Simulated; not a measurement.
Results at the PBE0-D4/def2-TZVP geometry: HOMO energy (ωB97M-V/def2-TZVPP) -9.32 eV; HOMO–LUMO gap (ωB97M-V/def2-TZVPP) 10.01 eV; HOMO energy (PBE0/def2-TZVPP) -7.27 eV.

Each molecule was computed in one conformer, which needn't be the lowest.

Task: Which molecule gave them?
A. `FC1(S)C=N1`
B. `O[Si](F)([AlH2])CCl`
C. `[SiH3][SiH2]SCS`
D. `C[BH][Al]([CH3])[F]`

Result: B. The others give `[SiH3][SiH2]SCS`: -9.05, 10.25, -6.94; `C[BH][Al]([CH3])[F]`: -9.16, 9.28, -7.03; `FC1(S)C=N1`: -9.78, 10.75, -7.54.

Wall times of runs on species here: PBE0-D4/def2-TZVP vibrational analysis (4 runs), 1.9 to 4.8 min each. They ran on 2 to 4 threads of various AMD EPYC, Arm Neoverse and Intel Xeon processors (where recorded). Some shared hosts; development build.
